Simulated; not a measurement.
`CC(C)[O][GaH][Cl]` and `CC(C)[O][GaH][OH]` differ in one atom or group.

PBE0-D4/def2-TZVP geometries, multiplicity 1. Each molecule was computed in one conformer, which needn't be the lowest.

Scalar relativity is left out up to krypton.

```json
{"property": "HOMO energy (PBE0/def2-TZVPP) / eV", "`CC(C)[O][GaH][Cl]`": "-8.14"}
{"property": "size of the dipole moment (ωB97M-V/def2-TZVPP) / D", "`CC(C)[O][GaH][Cl]`": "0.91"}
{"property": "LUMO energy (PBE0/def2-TZVPP) / eV", "`CC(C)[O][GaH][Cl]`": "-1.05"}
{"property": "LUMO energy (B3LYP/def2-TZVPP) / eV", "`CC(C)[O][GaH][Cl]`": "-1.32"}
{"property": "HOMO–LUMO gap (PBE/def2-TZVPP) / eV", "`CC(C)[O][GaH][Cl]`": "4.87"}
{"property": "size of the dipole moment (B3LYP/def2-TZVPP) / D", "`CC(C)[O][GaH][Cl]`": "0.96"}
```

(1) What does the change do to each property? (Best estimate.)

Answers

(1) The program gave:
```tsv
property	`CC(C)[O][GaH][OH]`	shift
HOMO energy (PBE0/def2-TZVPP) / eV	-7.85	0.29
size of the dipole moment (ωB97M-V/def2-TZVPP) / D	1.99	1.08
LUMO energy (PBE0/def2-TZVPP) / eV	-0.50	0.55
LUMO energy (B3LYP/def2-TZVPP) / eV	-0.79	0.53
HOMO–LUMO gap (PBE/def2-TZVPP) / eV	5.05	0.18
size of the dipole moment (B3LYP/def2-TZVPP) / D	1.99	1.03
```

With PBE0 the HOMO rises by 0.29 eV and the LUMO rises by 0.55 eV, so the gap widens by about 0.26 eV. PBE moves the HOMO by 0.36 eV and ωB97M-V by 0.18 eV. Dipoles are sizes alone; their direction can turn.

B3LYP here is the variant with VWN-RPA as its local correlation; programs differ in this.

Positive LUMOs are unbound, so they and the gaps depend on the basis.

Wall-clock times of runs on species here (14 to 15 atoms): PBE0-D4/def2-TZVPP single point (2 runs), 8.5 to 13 s each; wB97M-V/def2-TZVPP single point (2 runs), 11 to 12 s each; PBE0-D4/def2-TZVP relaxation (2 runs), 43 to 90 s each. They ran on one NVIDIA H100 GPU, with 2 threads of AMD EPYC 7R13. The hosts and some GPUs were shared with other jobs. The program was a development build.
